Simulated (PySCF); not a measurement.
Two species compared at the same levels of theory.

First species: C3H14OSSi3.
Z-matrix (Å and degrees, GFN2-xTB geometry), rows numbered from 1:
```
C 
Si  1  1.9043
Si  2  2.3169  1  112.52
C   2  1.9148  1  106.52  3  -121.77
O   4  1.4228  2  105.93  1    59.13
C   5  1.3760  4  114.19  2   177.87
S   6  1.8398  5  113.19  4   -74.01
Si  7  2.1429  6   98.26  5   -61.44
H   1  1.0863  2  111.29  3   -56.29
H   1  1.0870  2  110.66  3    63.49
H   1  1.0872  2  111.81  3  -176.69
H   2  1.4786  1  108.16  3   126.47
H   3  1.4667  2  110.68  1    79.75
H   3  1.4676  2  113.96  1   -39.39
H   3  1.4672  2  113.39  1  -161.17
H   4  1.0975  2  112.88  1   -60.44
H   4  1.0965  2  112.24  1   178.68
H   6  1.0910  5  107.85  4   166.78
H   6  1.0964  5  112.41  4    45.14
H   8  1.4605  7  106.63  6   -59.31
H   8  1.4518  7  102.53  6  -178.46
H   8  1.4556  7  109.23  6    61.13
```

Second species: C₄H₉FN₂Si.
SMILES: `CC#CCN[Si@@H](N)F`

Levels: PBE0/pcSseg-1 for dipole moment, HOMO energy, LUMO energy and HOMO–LUMO gap; GFN2-xTB for rotational constant A and rotational constant C. Geometries: GFN2-xTB. Each structure is a single optimised conformer of the isolated species, non-relativistic unless stated; the electronic structure was computed with PySCF and density fitting.

Dipoles, sizes and rotational constants follow the conformer. The torsions of the flexible species, by atom-mapped SMILES:
- `[CH3:1][Si@H:2]([SiH3:3])[CH2:4][O:5][CH2:6][S:7][SiH3:8]`: C1–Si2–C4–O5 59°, Si2–C4–O5–C6 178°, C4–O5–C6–S7 -74°, O5–C6–S7–Si8 -61°
- `[CH3:1][C:2]#[C:3][CH2:4][NH:5][Si@@H:6]([NH2:7])[F:8]`: C3–C4–N5–Si6 156°, C4–N5–Si6–N7 -171°, H–N7–Si6–N5 180°, H–N7–Si6–N5 42°

Values for the first species:

- Dipole moment: 1.37 D
- HOMO energy: -7.06 eV
- LUMO energy: 0.11 eV
- HOMO–LUMO gap: 7.17 eV
- Rotational constant A: 1.385 GHz
- Rotational constant C: 0.435 GHz

(1) Estimate the same properties for the second species, and the change in each.

Answers

(1) 
```
             property      first     second  second less first
        dipole moment     1.37 D     2.00 D            +0.63 D
          HOMO energy   -7.06 eV   -6.96 eV           +0.10 eV
          LUMO energy    0.11 eV    1.11 eV           +1.00 eV
        HOMO–LUMO gap    7.17 eV    8.07 eV           +0.90 eV
rotational constant A  1.385 GHz  4.122 GHz         +2.737 GHz
rotational constant C  0.435 GHz  0.583 GHz         +0.148 GHz
```

On the first: The dipole equals about 4.6 × 10⁻³⁰ C·m (1 D = 3.33564 × 10⁻³⁰ C·m).

On the second: The dipole matches unit charges of opposite sign 0.42 Å apart (1 e·Å = 4.8032 D).

Time and hardware: of two timed runs behind this (PBE0/pcSseg-1 NMR shielding; inputs of 17 to 22 atoms), the shorter took 68 s of wall time and the longer 1.7 min, on one thread of Arm Neoverse N1. The hosts were shared with other jobs.
